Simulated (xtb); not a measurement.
C3H3N2, charge -1, singlet, from a rough starting geometry (a state made from the parent by changing its charge); GFN2-xTB (xtb).

Here is a job for xtb.
```
$ xtb mol.xyz --gfn 2 --chrg -1 --opt vtight --json

# file mol.xyz
8

C     -0.80211774    -0.44279119     0.40961744
C     -0.70370986     0.69929197    -0.37749616
N      0.75501008     0.93328355    -0.59143418
C      1.24149949    -0.18056701     0.02903644
N      0.32326335    -1.03500543     0.63273914
H     -1.78345597    -0.91061102     0.67555365
H     -1.34897193     1.39783965    -0.72398844
H      2.28980229    -0.31979767     0.05611887
```

The log (banner, timings and long lists left out):

```
   ID    Z sym.   atoms
    1    6 C      1, 2, 4
    2    7 N      3, 5
    3    1 H      6-8

           -------------------------------------------------
          |                Calculation Setup                |
           -------------------------------------------------

           -------------------------------------------------
          |                 G F N 2 - x T B                 |
           -------------------------------------------------

          ...................................................
          :                      SETUP                      :
          :.................................................:
          :  # basis functions                  23          :
          :  # atomic orbitals                  23          :
          :  # shells                           13          :
          :  # electrons                        26          :
          :  max. iterations                   250          :
          :  Hamiltonian                  GFN2-xTB          :
          :  restarted?                      false          :
          :  GBSA solvation                  false          :
          :  PC potential                    false          :
          :  electronic temp.          300.0000000     K    :
          :  accuracy                    1.0000000          :
          :  -> integral cutoff          0.2500000E+02      :
          :  -> integral neglect         0.1000000E-07      :
          :  -> SCF convergence          0.1000000E-05 Eh   :
          :  -> wf. convergence          0.1000000E-03 e    :
          :  Broyden damping             0.4000000          :
          :  net charge                         -1          :
          :  unpaired electrons                  0          :
          ...................................................

 iter      E             dE          RMSdq      gap      omega  full diag
   1    -14.1336579 -0.141337E+02  0.328E+00    4.53       0.0  T
   2    -14.1394837 -0.582586E-02  0.205E+00    4.50       1.0  T
   3    -14.1385251  0.958655E-03  0.103E+00    4.47       1.0  T
   4    -14.1420253 -0.350023E-02  0.194E-01    4.45       1.0  T
   5    -14.1420863 -0.610423E-04  0.917E-02    4.46       1.0  T
   6    -14.1421231 -0.367675E-04  0.251E-02    4.46       1.4  T
   7    -14.1421252 -0.209421E-05  0.114E-02    4.46       3.1  T
   8    -14.1421252 -0.297085E-07  0.192E-03    4.46      18.5  T
   9    -14.1421252 -0.111657E-07  0.562E-04    4.46      62.9  T
  10    -14.1421252  0.941061E-10  0.278E-04    4.46     127.2  T

   *** convergence criteria satisfied after 10 iterations ***

         :::::::::::::::::::::::::::::::::::::::::::::::::::::
         ::                     SUMMARY                     ::
         :::::::::::::::::::::::::::::::::::::::::::::::::::::
         :: total energy             -13.960102519178 Eh    ::
         :: gradient norm              0.195053210437 Eh/a0 ::
         :: HOMO-LUMO gap              4.458451634906 eV    ::
         ::.................................................::
         :: SCC energy               -14.142124631050 Eh    ::
         :: -> isotropic ES            0.148445300225 Eh    ::
         :: -> anisotropic ES          0.006418607756 Eh    ::
         :: -> anisotropic XC          0.012062603958 Eh    ::
         :: -> dispersion             -0.005487778393 Eh    ::
         :: repulsion energy           0.182022111871 Eh    ::
         :: add. restraining           0.000000000000 Eh    ::
         :: total charge              -1.000000000000 e     ::
         :::::::::::::::::::::::::::::::::::::::::::::::::::::

      -----------------------------------------------------------
     |                   =====================                   |
     |                        A N C O P T                        |
     |                   =====================                   |
     |               Approximate Normal Coordinate               |
[...]
 * total energy  :   -13.9601025 Eh     change       -0.3552749E-09 Eh
 * total energy  :   -13.9797111 Eh     change       -0.1960861E-01 Eh
 * total energy  :   -13.9828697 Eh     change       -0.3158565E-02 Eh
 * total energy  :   -13.9837888 Eh     change       -0.9191156E-03 Eh
 * total energy  :   -13.9842323 Eh     change       -0.4434926E-03 Eh
 * total energy  :   -13.9842918 Eh     change       -0.5951410E-04 Eh
 * total energy  :   -13.9843044 Eh     change       -0.1253177E-04 Eh
 * total energy  :   -13.9843063 Eh     change       -0.1977642E-05 Eh
 * total energy  :   -13.9843075 Eh     change       -0.1127053E-05 Eh
 * total energy  :   -13.9843076 Eh     change       -0.1734702E-06 Eh
 * total energy  :   -13.9843077 Eh     change       -0.1194844E-06 Eh
 * total energy  :   -13.9843078 Eh     change       -0.6370719E-08 Eh
   *** GEOMETRY OPTIMIZATION CONVERGED AFTER 12 ITERATIONS ***
         :: total energy             -13.984307756603 Eh    ::
[...]
         6        2.0000           -0.2839136              -7.7257
         7        2.0000           -0.2660823              -7.2405
         8        2.0000           -0.2449962              -6.6667
         9        2.0000           -0.2341493              -6.3715
        10        2.0000           -0.1709297              -4.6512
        11        2.0000           -0.1660563              -4.5186
        12        2.0000           -0.1415241              -3.8511
        13        2.0000           -0.1396301              -3.7995 (HOMO)
        14                          0.0565653               1.5392 (LUMO)
        15                          0.0666262               1.8130
        16                          0.3331122               9.0644
        17                          0.3468708               9.4388
        18                          0.4003601              10.8944
        19                          0.4669122              12.7053
        20                          0.5259275              14.3112
        21                          0.6434282              17.5086
        22                          0.6686800              18.1957
        23                          0.8288652              22.5546
      -------------------------------------------------------------
                  HL-Gap            0.1961954 Eh            5.3387 eV
             Fermi-level           -0.0415324 Eh           -1.1302 eV

     #   Z          covCN         q      C6AA      α(0)
     1   6 C        3.161    -0.009    27.915     8.637
     2   6 C        3.161    -0.009    27.915     8.637
     3   7 N        1.894    -0.413    31.713     8.349
     4   6 C        3.323     0.106    23.639     7.732
     5   7 N        1.894    -0.413    31.713     8.349
     6   1 H        0.925    -0.087     5.135     3.544
     7   1 H        0.925    -0.087     5.135     3.544
     8   1 H        0.925    -0.088     5.147     3.548

 Mol. C6AA /au·bohr⁶  :       1119.450767
 Mol. C8AA /au·bohr⁸  :      25398.681931
 Mol. α(0) /au        :         52.338186

Wiberg/Mayer (AO) data.
largest (>0.10) Wiberg bond orders for each atom

 ---------------------------------------------------------------------------
     #   Z sym  total        # sym  WBO       # sym  WBO       # sym  WBO
 ---------------------------------------------------------------------------
     1   6 C    3.952 --     2 C    1.521     5 N    1.319     6 H    0.963
     2   6 C    3.952 --     1 C    1.521     3 N    1.319     7 H    0.963
     3   7 N    2.947 --     4 C    1.427     2 C    1.319     5 N    0.110
     4   6 C    3.962 --     5 N    1.428     3 N    1.427     8 H    0.958
     5   7 N    2.947 --     4 C    1.428     1 C    1.319     3 N    0.110
     6   1 H    0.992 --     1 C    0.963
     7   1 H    0.992 --     2 C    0.963
     8   1 H    0.992 --     4 C    0.958
 ---------------------------------------------------------------------------

Topologies differ in total number of bonds
Writing topology from bond orders to xtbtopo.mol

molecular dipole:
                 x           y           z       tot (Debye)
 q only:       -0.422       0.033      -0.036
   full:       -0.697       0.075      -0.042       1.784
molecular quadrupole (traceless):
                xx          xy          yy          xz          yz          zz
 q only:       -1.090      -0.106      -1.141       0.420       3.311       2.231
  q+dip:        1.116      -0.698      -2.506       0.570       3.901       1.391
   full:        1.120      -0.793      -2.971       0.701       4.816       1.851

optimized geometry written to: xtbopt.xyz

           -------------------------------------------------
          | TOTAL ENERGY              -13.984307756603 Eh   |
          | GRADIENT NORM               0.000039240585 Eh/α |
          | HOMO-LUMO GAP               5.338749744775 eV   |
           -------------------------------------------------

normal termination of xtb
```
